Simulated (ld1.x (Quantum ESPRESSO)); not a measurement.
Pseudopotential generation for thulium: ultrasoft, PBE, scalar-relativistic.

The input file (ld1.x (Quantum ESPRESSO) 7.5):

```
&input
   title='Tm', zed=69., rel=1, dft='PBE', iswitch=3,
   config='[Xe] 4f13 5d0 6s1 6p1',
   nld=4, rlderiv=3.60, eminld=-6.0, emaxld=5.0, deld=0.02
 /
 &inputp
   pseudotype=3, tm=.true., lloc=-1, rcloc=2.50,
   nlcc=.false.,
   which_augfun='PSQ', rmatch_augfun_nc=.true.,
   file_pseudopw='Tm.UPF', file_wfcaegen='ae.wfc', file_wfcncgen='nc.wfc', file_beta='beta', file_chi='chi', file_wfcusgen='us.wfc'
 /
8
5S  1  0   2.00   0.00  1.75  2.10  0.0
6S  2  0   1.00   0.00  1.75  2.10  0.0
5P  2  1   6.00   0.00  2.45  3.05  0.0
6P  3  1   1.00   0.00  2.45  3.05  0.0
5D  3  2   0.00   0.00  2.70  3.30  0.0
5D  3  2   0.00   0.20  2.70  3.30  0.0
4F  4  3  13.00   0.00  1.00  1.25  0.0
4F  4  3   0.00   1.45  1.00  1.25  0.0
 &test
   configts(1)='4f13 5s2 5p6 5d0 6s1 6p1'
 /
```

Command:

```bash
ld1.x < Tm.in > Tm.out
```

The program printed (shortened: banner, matrices, multipoles, cross overlaps and the repeated all-electron block are left out):

```
Program LD1 v.7.5
     --------------------------- All-electron run ----------------------------

     Tm
     scalar relativistic calculation

     atomic number is 69.00
     dft =PBE   lsd =0 sic =0 latt =0  beta=0.20 tr2=1.0E-14
     Exchange-correlation= PBE
                           (   1   4   3   4   0   0   0)
     mesh =1269 r(mesh) = 101.07810 a.u. xmin = -7.00 dx = 0.01250
     1 Ry =  13.60569312 eV, c = 137.03599908

     n l     nl                  e(Ry)          e(Ha)          e(eV)
     1 0     1S 1( 2.00)     -4357.9852     -2178.9926    -59293.4088
     2 0     2S 1( 2.00)      -735.3452      -367.6726    -10004.8816
     2 1     2P 1( 6.00)      -649.2122      -324.6061     -8832.9826
     3 0     3S 1( 2.00)      -165.3508       -82.6754     -2249.7117
     3 1     3P 1( 6.00)      -139.2737       -69.6368     -1894.9149
     4 0     4S 1( 2.00)       -32.6618       -16.3309      -444.3870
     4 1     4P 1( 6.00)       -24.0954       -12.0477      -327.8352
     3 2     3D 1(10.00)      -107.1043       -53.5521     -1457.2276
     5 0     5S 1( 2.00)        -4.0407        -2.0203       -54.9764
     5 1     5P 1( 6.00)        -2.0939        -1.0469       -28.4887
     4 2     4D 1(10.00)       -12.7255        -6.3628      -173.1397
     4 3     4F 1(13.00)        -0.3407        -0.1704        -4.6358
     5 2     5D 1( 0.00)        -0.1364        -0.0682        -1.8559
     6 0     6S 1( 1.00)        -0.3491        -0.1745        -4.7497
     6 1     6P 1( 1.00)        -0.1317        -0.0658        -1.7915

     final scf error:  5.8E-15 reached in  30 iterations

     Etot =  -27134.737379 Ry,  -13567.368690 Ha, -369186.909758 eV

     Ekin =   29497.810714 Ry,   14748.905357 Ha,  401338.160380 eV
     Encl =  -66690.573507 Ry,  -33345.286753 Ha, -907371.477326 eV
     Eh   =   10628.222605 Ry,    5314.111302 Ha,  144604.335202 eV
     Exc  =    -570.197192 Ry,    -285.098596 Ha,   -7757.928013 eV

     normalization and overlap integrals

     s(1S/1S) =  1.000000  <r> =   0.0200  <r2> =    0.0005  r(max) =   0.0126
     s(2S/2S) =  1.000000  <r> =   0.0849  <r2> =    0.0085  r(max) =   0.0718
     s(2P/2P) =  1.000000  <r> =   0.0754  <r2> =    0.0069  r(max) =   0.0588
     s(3S/3S) =  1.000000  <r> =   0.2209  <r2> =    0.0558  r(max) =   0.2026
     s(3P/3P) =  1.000000  <r> =   0.2203  <r2> =    0.0562  r(max) =   0.2001
     s(4S/4S) =  1.000000  <r> =   0.4978  <r2> =    0.2798  r(max) =   0.4623
     s(4P/4P) =  1.000000  <r> =   0.5285  <r2> =    0.3178  r(max) =   0.4860
     s(3D/3D) =  1.000000  <r> =   0.1999  <r2> =    0.0469  r(max) =   0.1638
     s(5S/5S) =  1.000000  <r> =   1.2302  <r2> =    1.7063  r(max) =   1.0952
     s(5P/5P) =  1.000000  <r> =   1.4705  <r2> =    2.4688  r(max) =   1.2566
     s(4D/4D) =  1.000000  <r> =   0.5717  <r2> =    0.3796  r(max) =   0.4983
     s(4F/4F) =  1.000001  <r> =   0.8078  <r2> =    0.9131  r(max) =   0.4983
     s(5D/5D) =  1.000000  <r> =   3.2946  <r2> =   13.9915  r(max) =   2.0206
     s(6S/6S) =  1.000000  <r> =   3.8701  <r2> =   17.0810  r(max) =   3.2492
     s(6P/6P) =  1.000000  <r> =   5.5304  <r2> =   35.1749  r(max) =   4.5535

     ------------------------ End of All-electron run ------------------------

     --------------------- Generating US pseudopotential ---------------------

      Generating local potential from pseudized AE potential:
      Matching radius rcloc =   2.5000

      Local pseudo, rcloc= 2.499 Estimated cut-off energy=     3.95 Ry
      Wfc-us  5S rcutus= 2.098  Estimated cut-off energy=    12.68 Ry
      Wfc-us  6S rcutus= 2.098  Estimated cut-off energy=    25.75 Ry
      Wfc-us  5P rcutus= 3.052  Estimated cut-off energy=     9.54 Ry
      Wfc-us  6P rcutus= 3.052  Estimated cut-off energy=    17.92 Ry
      Wfc-us  5D rcutus= 3.290  Estimated cut-off energy=    10.51 Ry
      Wfc-us  5D rcutus= 3.290  Estimated cut-off energy=    13.00 Ry
      Wfc-us  4F rcutus= 1.241  Estimated cut-off energy=   103.11 Ry
      Wfc-us  4F rcutus= 1.241  Estimated cut-off energy=   160.06 Ry

     Q pseudized with Bessel functions
     Expected ecutrho=     570.8254 due to l1=  3   l2=  3

     ------------------- End of pseudopotential generation -------------------

     Computing logarithmic derivative in   3.61345
     Computing logarithmic derivative in   3.61345
     Computing the partial wave expansion
     R is outside the sphere for l=    0 j= 0.00
     R is outside the sphere for l=    0 j= 0.00
     R is outside the sphere for l=    1 j= 0.00
     R is outside the sphere for l=    1 j= 0.00
     R is outside the sphere for l=    2 j= 0.00
     R is outside the sphere for l=    2 j= 0.00
     R is outside the sphere for l=    3 j= 0.00
     R is outside the sphere for l=    3 j= 0.00

     ---------------------- Testing the pseudopotential ----------------------

     Tm
     scalar relativistic calculation

     atomic number is 69.00   valence charge is 23.00
     dft =PBE   lsd =0 sic =0 latt =0  beta=0.20 tr2=1.0E-14
     mesh =1269 r(mesh) = 101.07810 xmin = -7.00 dx = 0.01250

     n l     nl             e AE (Ry)        e PS (Ry)    De AE-PS (Ry)
     4 3     4F   1(13.00)       -0.34072       -0.34070       -0.00003
     1 0     5S   1( 2.00)       -4.04069       -4.04066       -0.00003
     2 1     5P   1( 6.00)       -2.09388       -2.09386       -0.00003
     3 2     5D   1( 0.00)       -0.13641       -0.13640       -0.00001
     2 0     6S   1( 1.00)       -0.34910       -0.34909       -0.00001
     3 1     6P   1( 1.00)       -0.13167       -0.13167       -0.00000

     eps = 5.4E-15  iter = 10

     Etot =  -27134.737379 Ry,  -13567.368690 Ha, -369186.909758 eV
     Etotps =  -441.899292 Ry,    -220.949646 Ha,   -6012.346154 eV

     Ekin =     103.123472 Ry,      51.561736 Ha,    1403.066318 eV
     Encl =    -905.771102 Ry,    -452.885551 Ha,  -12323.643655 eV
     Ehrt =     428.816279 Ry,     214.408140 Ha,    5834.342701 eV
     Ecxc =     -40.557868 Ry,     -20.278934 Ha,    -551.817900 eV
     Epseu=     -27.510073 Ry,     -13.755037 Ha,    -374.293617 eV

     ---------------------- End of pseudopotential test ----------------------
```

The ghost test of this file was not conclusive. Its overlap operator is not positive definite in a basis up to 400 Ry (lowest eigenvalue p -0.27), so the file is unfit for use: the generalised eigenproblem breaks down once the basis is large enough, and its test numbers describe a broken file.

Generation and configuration tests took about 2.1 s on one core of a shared server CPU.

Transferability test of the new file with ld1.x, input:

```
&input
   title='Tm', zed=69., rel=1, dft='PBE', iswitch=2,
   config='[Xe] 4f13 5d0 6s1 6p1'
 /
 &test
   file_pseudo='Tm.UPF', nconf=8,
   configts(1)='4f13 5s2 5p6 5d0 6s1 6p1',
   configts(2)='4f13 5s2 5p6 5d0 6s2 6p0',
   configts(3)='4f13 5s2 5p6 5d0 6s1 6p0',
   configts(4)='4f13 5s2 5p6 5d0 6s0 6p0',
   configts(5)='4f13 5s2 5p6 5d0 6s1.5 6p0',
   configts(6)='4f13 5s2 5p6 5d0.5 6s1.5 6p0',
   configts(7)='4f12 5s2 5p6 5d0 6s2 6p0',
   configts(8)='4f11 5s2 5p6 5d0 6s0 6p0'
 /
```

```bash
ld1.x < Tm.test.in > Tm.test.out
```

Pseudopotential blocks of its output, shortened (energy terms left out):

```
     ---------------------- Testing the pseudopotential ----------------------

     n l     nl             e AE (Ry)        e PS (Ry)    De AE-PS (Ry)
     4 3     4F   1(13.00)       -0.34072       -0.34070       -0.00003
     1 0     5S   1( 2.00)       -4.04069       -4.04066       -0.00003
     2 1     5P   1( 6.00)       -2.09388       -2.09386       -0.00003
     3 2     5D   1( 0.00)       -0.13641       -0.13640       -0.00001
     2 0     6S   1( 1.00)       -0.34910       -0.34909       -0.00001
     3 1     6P   1( 1.00)       -0.13167       -0.13167       -0.00000

     eps = 6.3E-15  iter = 10

     Etot =  -27134.737379 Ry,  -13567.368690 Ha, -369186.909757 eV
     Etotps =  -441.899291 Ry,    -220.949646 Ha,   -6012.346151 eV

     ---------------------- End of pseudopotential test ----------------------
```

The test run then stopped with an error in chargeps: “negative rho”.
